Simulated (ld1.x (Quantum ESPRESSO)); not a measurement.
# Transferability test, PAW potential for ytterbium (Yb)

Yb, PAW, made with ld1.x (Quantum ESPRESSO) 7.5 (PBEsol, non-relativistic). Core [Kr] 4d10, reference 4f14 5s2 5p6 5d0 6s1 6p0 (charge +1). Waves: 5s (bound): rcut 1.80, rcutus 1.90 bohr; 6s (bound): rcut 1.80, rcutus 1.90 bohr; 5p (bound): rcut 1.95, rcutus 2.35 bohr; 6p (bound, empty): rcut 1.95, rcutus 2.35 bohr; 5d (bound, empty): rcut 2.85, rcutus 3.00 bohr; 5d channel at 4.45 Ry: rcut 2.85, rcutus 3.00 bohr; 4f (bound): rcut 0.85, rcutus 1.00 bohr; 4f channel at 0.05 Ry: rcut 0.85, rcutus 1.00 bohr. Local part: all-electron potential smoothed inside 1.70 bohr (lloc = -1). Core correction: Bessel-smoothed model core inside 1.00 bohr. Augmentation charge: PSQ, radius 0.80 bohr.

Energies are relative to the spin-unpolarised reference configuration 4f14 5s2 5p6 5d0 6s1 6p0; without spin polarisation the order of configurations can differ from experiment. The frozen-core shift is the all-electron ΔE with the core orbitals held at their reference shape minus the fully relaxed ΔE.

Its overlap operator is not positive definite in a basis up to 400 Ry (lowest eigenvalue p -0.14), so the file is unfit for use: the generalised eigenproblem breaks down once the basis is large enough, and its test numbers describe a broken file.

```csv
valence configuration,charge,ΔE all-electron (eV),error AE − PS (meV),frozen-core shift (meV)
4f14 5s2 5p6 5d0 6s2 6p0,0,-6.022,+0.2,0.0
4f14 5s2 5p6 5d0 6s0 6p0,+2,11.132,+0.1,-0.1
4f13 5s2 5p6 5d0 6s0 6p0,+3,42.244,+101,+86
4f14 5s2 5p6 5d0 6s0 6p1,+1,2.979,-0.1,0.0
4f14 5s2 5p6 5d0.5 6s1.5 6p0,0,-4.900,+0.5,0.0
4f14 5s2 5p6 5d0 6s0 6p2,0,-1.199,0.0,+0.1
4f14 5s2 5p6 5d1 6s0 6p0,+1,1.627,+0.1,+0.2
```

Levels in the configuration 4f14 5s2 5p6 5d0 6s0 6p2:

```csv
level,all-electron (eV),pseudo (eV)
4f,-10.125,-10.125
5s,-48.281,-48.281
5p,-28.686,-28.687
6p,-2.293,-2.293
```

A variational frozen-core shift is positive and of second order in the change. This column holds negative values, so the frozen-core run of ld1.x carries numerical noise or an error of first order here, and the column gives no more than the rough size of the effect.

The ghost test of this file was not conclusive.

Time and hardware: the calculation behind this took 3.7 s on one thread (processor not recorded).
